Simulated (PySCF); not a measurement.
Ligand exchange on a metal centre used in film growth or etching (W Cl-CH3). Isolated molecules, 0 K electronic values unless said otherwise. One relaxed conformer stands for each flexible species; it need not be the lowest. In the def2 sets, heavy atoms carry core potentials. All members: neutral, multiplicity 1. Level: B3LYP-D3(BJ)/def2-TZVP // PBE-D3(BJ)/def2-SVP (PySCF), beside PBE-D3(BJ)/def2-TZVP // PBE-D3(BJ)/def2-SVP (PySCF) at the same geometries. B3LYP has the VWN-RPA correlation part, as in Gaussian. 

| species | HOMO–LUMO gap, PBE (eV) | HOMO–LUMO gap, B3LYP-D3(BJ) (eV) |
|---|---|---|
| [W(Cl)5(CH3)] | 1.61 | 3.06 |
| [W(Cl)4(CH3)2] | 1.96 | 3.49 |
| [W(Cl)6] | 2.11 | withheld |
| [W(Cl)3(CH3)3] | 2.60 | 4.23 |
| [W(Cl)(CH3)5] | 2.66 | 4.34 |
| [W(CH3)6] | 2.97 | 4.62 |

**Question.** Fit y = a + b·x, y being the HOMO–LUMO gap at the first level, to the 5 complete rows by least squares, with x = the PBE value in eV. Give a, b and the rms residual, and predict the withheld value.

**Answer.** Means of the 5 rows: x̄ = 2.36, ȳ = 3.948 eV. Σ(x − x̄)² = 1.2422 and Σ(x − x̄)(y − ȳ) = 1.4444, so b = 1.163 and a = ȳ − b·x̄ = 1.203 eV. The rms residual is 0.027 eV. At x = 2.11 the line gives 3.66 eV. The run for [W(Cl)6] gave 3.46 eV, so the line is off by 0.20 eV, more than twice the rms residual.

Codes: PySCF.
